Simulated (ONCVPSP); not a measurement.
## Scattering properties, ONCV potential for Fr

```json
{"Element": "Fr", "Generator": "ONCVPSP 4.0.1", "Type": "optimised norm-conserving Vanderbilt (ONCV)", "Functional": "PBE", "Relativity": "scalar-relativistic", "Frozen core": "[Xe] 4f14 5d10", "Valence charge": "9", "Reference configuration": "6s2 6p6 7s0.5 7p0.5", "Partial waves": "6s+7s: rc 2.60 bohr, ncon 3, nbas 6, qcut 4 1/bohr, 2 projectors; 6p+7p: rc 3.05 bohr, ncon 5, nbas 8, qcut 4.5 1/bohr, 2 projectors; d scattering state at 0.07 Ha: rc 2.85 bohr, ncon 3, nbas 6, qcut 3.9 1/bohr, 2 projectors, debl 2.6 Ha", "Local potential": "polynomial inside 2.20 bohr (lpopt 5, dvloc0 3 Ha)", "Core correction": "Teter function, fcfact 4, rcfact 1.05"}
```

In the d channel the program set the typed energies aside and used 0.050, 2.650 Ha.

The phase is arctan(r·R′/R) of the radial function R(r), unwrapped; energies in Ha, scanned from -3 to 5 Ha. A pole is an energy at which the radial function vanishes at the test radius. The pseudo phase is shifted by a multiple of π to meet the all-electron one at the reference energy, and phase errors are pseudo minus all-electron; the curves can meet again beyond the range given. Levels narrower than the energy grid can be missing from the lists of poles. n/a: not evaluated, since a narrow level or a reset projector energy made the automatic matching unsafe.

```json
{"channel": "s", "radius (bohr)": "2.63", "reference energy (Ha)": "-0.09", "poles, all-electron": "-0.81, 3.19", "poles, pseudo": "-0.81, 2.86", "unbroken range about the reference energy with phases within 0.05 rad": "below 3.2", "phase error 1 Ha above the reference energy (rad)": "-0.019"}
{"channel": "p", "radius (bohr)": "3.09", "reference energy (Ha)": "-0.04", "poles, all-electron": "-0.23, 2.58", "poles, pseudo": "-0.23, 2.53", "unbroken range about the reference energy with phases within 0.05 rad": "below 3.5", "phase error 1 Ha above the reference energy (rad)": "-0.006"}
{"channel": "d", "radius (bohr)": "2.90", "reference energy (Ha)": "0.05", "poles, all-electron": "1.03, 4.64", "poles, pseudo": "1.02, 4.42", "unbroken range about the reference energy with phases within 0.05 rad": "n/a", "phase error 1 Ha above the reference energy (rad)": "n/a"}
```

Phases in the s channel:

```tsv
E (Ha)	all-electron	pseudo
-2.98	1.344	1.343
-2.76	1.326	1.326
-2.54	1.303	1.303
-2.32	1.272	1.272
-2.10	1.226	1.226
-1.88	1.150	1.150
-1.66	0.993	0.992
-1.44	0.481	0.480
-1.22	-0.903	-0.903
-1.00	-1.418	-1.418
-0.78	-1.588	-1.588
-0.56	-1.684	-1.684
-0.34	-1.761	-1.761
-0.12	-1.843	-1.843
0.10	-1.949	-1.949
0.32	-2.118	-2.118
0.54	-2.446	-2.450
0.76	-3.113	-3.128
0.98	-3.827	-3.845
1.20	-4.192	-4.207
1.42	-4.370	-4.383
1.64	-4.471	-4.483
1.86	-4.536	-4.549
2.08	-4.583	-4.597
2.30	-4.618	-4.635
2.52	-4.647	-4.667
2.74	-4.671	-4.697
2.96	-4.692	-4.727
3.18	-4.711	-4.761
3.40	-4.730	-4.809
3.62	-4.748	-4.895
3.84	-4.768	-5.188
4.06	-4.789	-7.139
4.28	-4.813	-7.638
4.50	-4.842	-7.746
4.72	-4.880	-7.798
4.94	-4.933	-7.831
```

Timing: the ONCVPSP run behind this took 4.2 s of wall time on one thread (processor not recorded).
